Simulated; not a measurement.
Basis-set series for `C[Se][Hf]([Cl])([Cl])[Se]C`. Charge 0, multiplicity 1. Hf takes the def2 core potential. All single points use the PBE0-D4/def2-TZVP geometry. It is one conformer, not always the lowest.

Cartesian coordinates in Å:
```
C -2.136 -0.962 -0.796
Se -1.333 -1.139 0.996
Hf -0.315 1.188 1.102
Cl 0.841 1.284 3.124
Cl -1.926 2.820 0.686
Se 1.291 1.281 -0.865
C 2.447 -0.210 -0.292
H -1.367 -0.713 -1.524
H -2.573 -1.931 -1.028
H -2.915 -0.202 -0.783
H 2.980 0.061 0.616
H 3.156 -0.371 -1.101
H 1.850 -1.106 -0.135
```

```
functional       basis  functions  energy (Eh)  HOMO (eV)  LUMO (eV)
   PBE0-D4    def2-SVP        190  -5849.70311      -6.90      -2.29
   PBE0-D4  def2-QZVPP        693  -5850.84135      -6.91      -2.26
   ωB97M-V    def2-SVP        190  -5850.22700      -8.93      -0.26
   ωB97M-V  def2-QZVPP        693  -5851.36113      -8.96      -0.27
```

Give the rows for def2-TZVPP. (Best estimate.)

The program gave:
| functional | basis | functions | energy (Eh) | HOMO (eV) | LUMO (eV) |
| --- | --- | --- | --- | --- | --- |
| PBE0-D4 | def2-TZVPP | 382 | -5850.70869 | -6.90 | -2.23 |
| ωB97M-V | def2-TZVPP | 382 | -5851.23303 | -8.95 | -0.22 |

Scalar relativity is left out up to krypton.

Wall-clock times of runs on this molecule (13 atoms): PBE0-D4/def2-SVP single point, 4.7 s on 4 threads; PBE0-D4/def2-TZVP vibrational analysis, 2.3 min on one NVIDIA H100 GPU, with 4 threads. The processor was AMD EPYC 7R13. The hosts and some GPUs were shared with other jobs. The program was a development build.
